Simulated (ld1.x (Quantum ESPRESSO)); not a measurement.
# Configuration tests for Ac (TM)

ld1.x (Quantum ESPRESSO) 7.5 input, shortened:

```
&input
   title='Ac', zed=89., rel=1, dft='BLYP', iswitch=3,
   config='[Rn] 5f-2 6d1 7s2 7p0'
 /
 &inputp
   pseudotype=2, tm=.true., lloc=0,
   nlcc=.true., new_core_ps=.true., rcore=2.65
 /
4
6P  2  1   6.00   0.00  3.30  3.30  0.0
6D  3  2   1.00   0.00  2.70  2.70  0.0
5F  4  3  -2.00  -0.15  2.80  2.80  0.0
7S  1  0   2.00   0.00  3.00  3.00  0.0
 &test
   configts(1)='6p6 6d1 7s2 7p0'
 /
```

Energies are relative to the spin-unpolarised reference configuration 6p6 6d1 7s2 7p0; without spin polarisation the order of configurations can differ from experiment.

| valence configuration | charge | ΔE all-electron (eV) | error AE − PS (meV) |
| --- | --- | --- | --- |
| 6p6 6d1 7s1 7p0 | +1 | 6.151 | +0.9 |
| 6p6 6d1 7s0 7p0 | +2 | 17.439 | -10 |
| 6p6 6d1 7s0 7p2 | 0 | 5.929 | -481 |
| 6p6 6d2 7s1 7p0 | 0 | 1.776 | -7.4 |
| 6p6 6d1 7s1.5 7p0 | +0.5 | 2.469 | -0.1 |
| 6p6 6d1.5 7s1.5 7p0 | 0 | 0.873 | -2.6 |

(1) What are ΔE and the potential's error for 6p6 6d0 7s0 7p0?

Levels in the configuration 6p6 6d1 7s1 7p0:

```csv
level,all-electron (eV),pseudo (eV)
6p,-25.651,-25.604
6d,-7.317,-7.300
7s,-8.632,-8.627
```

Results:

(1) ΔE = 34.473 eV all-electron; the error (AE − PS) is -11 meV.

Cost: the calculation behind this needed 3.2 s (wall time) on one thread (processor not recorded).
